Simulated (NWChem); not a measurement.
Species: BH$_{4}$OCl; SMILES of its parts BCl.O

```xyz
7

B      0.8406    -0.4118     0.0000
H      1.4242    -0.6213    -1.0391
H      1.4242    -0.6213     1.0391
Cl    -0.1193     1.1624     0.0000
O     -0.3404    -1.5657     0.0000
H     -0.9036    -1.3916    -0.7711
H     -0.9036    -1.3916     0.7711
```
Atoms are numbered in this order, from 1.

Program: NWChem. Geometry optimised at PBE0/def2-SVP; all other runs use it. Pople sets run with spherical d functions. Vzz has the sign of the potential's second derivative.

```tsv
quantity	level	value
dipole (D)	OLYP/def2-SVP	4.46
charge (e), Mulliken B1	Hartree-Fock/6-31G*	?
Vzz Cl4 (a.u.)	B3LYP/cc-pVTZ	1.955
vertical ionisation energy, ΔSCF (eV)	B3LYP/def2-SVP	?
first 1s excitation (eV), Cl K edge, unshifted	PBE/6-311G**, TDA	2737.7
highest harmonic frequency (cm⁻¹)	PBE0/def2-SVP	?
```

Q: Complete the blanks.

A: 
- charge (e), Mulliken B1, value: 0.26
- vertical ionisation energy, ΔSCF (eV), value: 10.01
- highest harmonic frequency (cm⁻¹), value: 3851
